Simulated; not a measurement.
Reactions of C2H9AlGe, SMILES `[CH3][GeH2][CH2][AlH2]`.

Calculated with an electronic-structure code (gas phase, PBE0-D4/def2-TZVP geometries, no zero-point term in ΔE). CBS: MP2 limit from def2 TZ/QZ plus the TZ coupled-cluster correction, frozen cores. This one scheme is used for every species, atoms too. Functionals use def2-TZVPP. No spin–orbit coupling; open shells (•) take unrestricted orbitals. Spin–orbit coupling would lower the free atoms: a little for Al, C; clearly for Ge. For Ge outer-core shells are correlated without core-valence functions, so the limit isn't a true one: a few kJ/mol of doubt a bond, and 10 to 20 or more in all where bonds break to atoms. Scalar relativity is left out up to krypton. Each species was taken in one conformer, which may not be the lowest.

```csv
reaction,PBE0-D4 (kJ/mol),PBE-D4 (kJ/mol),CCSD/CBS(def2) (kJ/mol),CCSD(T)/CBS(def2) (kJ/mol)
`[CH3][GeH2][CH2][AlH2]` + `C=C(N)[SiH3]` → `C=C([SiH3])NC` + `[AlH2][CH2][GeH3]`,62,62,61,63
`[CH3][GeH2][CH2][AlH2]` → `[CH3][AlH2]` + `[CH3][GeH]`,171,160,156,164
`[CH3][GeH2][CH2][AlH2]` → Al• + 2 C• + Ge• + 9 H•,4174,4192,4163,4207
`[CH3][GeH2][CH2][AlH2]` + `[NH2][AlH2]` → `[AlH2][NH][AlH2]` + `[CH3][GeH2][CH3]`,-83,-80,-93,-90
`[CH3][GeH2][CH2][AlH2]` + CH₃NH₂ → `[CH3][GeH2][CH2]N` + `[CH3][AlH2]`,24,23,19,21
`[CH3][GeH2][CH2][AlH2]` + `C=N` → `C=NC` + `[AlH2][CH2][GeH3]`,44,43,44,47
`[CH3][GeH2][CH2][AlH2]` + H–F → `[CH3][GeH2][F]` + `[CH3][AlH2]`,-60,-61,-66,-60
`[CH3][GeH2][CH2][AlH2]` + HCl → `[CH3][GeH2][CH2]Cl` + `[AlH3]`,87,86,82,85
`[CH3][GeH2][CH2][AlH2]` + BH₃ → `B[CH2][AlH2]` + `[CH3][GeH3]`,-55,-58,-49,-48
`[CH3][GeH2][CH2][AlH2]` → `[AlH2][CH2][GeH3]` + `[CH2]` (triplet),466,476,453,467
```

Largest T1 diagnostic: 0.018, for Al•.

Wall times of runs on species here (2 to 14 atoms): PBE-D4/def2-TZVPP single point (22 runs), 0.2 to 3.9 s each; PBE0-D4/def2-TZVP vibrational analysis (18 runs), 1.2 s to 4.2 min each. They ran on 2 to 4 threads of various AMD EPYC, Arm Neoverse and Intel Xeon processors (where recorded). Some hosts were shared with other jobs. The program was a development build.
